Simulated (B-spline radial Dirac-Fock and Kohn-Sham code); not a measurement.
**The M4-N45N45 Auger spectrum of Cm**

System: the free curium atom, configuration [Rn] 5f7 6d1 7s2.

The computed values come from a B-spline atomic structure program: Dirac-Fock energy differences between relaxed states, corrected for Breit and QED terms. The two-hole levels come from diagonalising the Coulomb interaction among the jj configurations; intensities are independent-particle Coulomb rates. Kinetic energies are from the vacuum level. Correlation and solid-state effects are left out. Open outer shells are spectators and are not coupled to the holes.

```
kinetic energy (eV)  J  leading jj holes (weight)  leading LS term (weight)
             2322.5  0                N4N4 (0.99)                ³P0 (0.52)
             2335.2  2                N4N4 (1.00)                ³F2 (0.62)
             2383.6  4                N4N5 (1.00)                ¹G4 (0.85)
             2384.4  1                N4N5 (1.00)                ³P1 (1.00)
             2386.6  2                N4N5 (1.00)                ³P2 (0.51)
             2391.6  3                N4N5 (1.00)                ³F3 (1.00)
             2429.0  0                N5N5 (0.99)                ¹S0 (0.52)
             2439.5  2                N5N5 (1.00)                ¹D2 (0.49)
             2443.9  4                N5N5 (1.00)                ³F4 (0.85)
```

The intensity is shared as follows: 2383.6 eV 28.8 %, 2335.2 eV 25.7 %, 2391.6 eV 14.3 %, 2386.6 eV 13.2 %, 2384.4 eV 8.9 %, 2322.5 eV 8.4 %, 2439.5 eV 0.4 %, 2443.9 eV 0.1 %, 2429.0 eV 0.0 %.

The strongest line, by its leading LS label ¹G4, lies at 2383.6 eV. The mean weight of the leading component is 1.00 in jj and 0.71 in LS coupling, so jj labels describe these levels better.
